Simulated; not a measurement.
Values are calculated unless marked as measured or tabulated.
Cs I, 55 electrons, occupied as [Xe] 6p1 (not the ground configuration). Code: a radial shooting solver on a logarithmic mesh with Libxc functionals. Model: non-relativistic Kohn-Sham, PBE, spin-polarised, spherical densities, point nucleus; open shells are filled with parallel spins first (spin-orbit coupling, left out, can overturn this in heavy ions); relativity is left out, which matters for an element this heavy.

X-ray form factor f0, the Fourier transform of the density (f0(0) = 55):

sin(theta)/lambda (1/angstrom),f0 (electrons)
0.05,53.329
0.1,50.515
0.15,47.245
0.2,43.779
0.25,40.566
0.3,37.748
0.4,33.087
0.5,29.209
0.6,25.862
0.8,20.814
1,17.645
1.25,14.927
1.5,12.565
2,8.591

The calculation behind this took 0.18 s on one thread (processor not recorded).
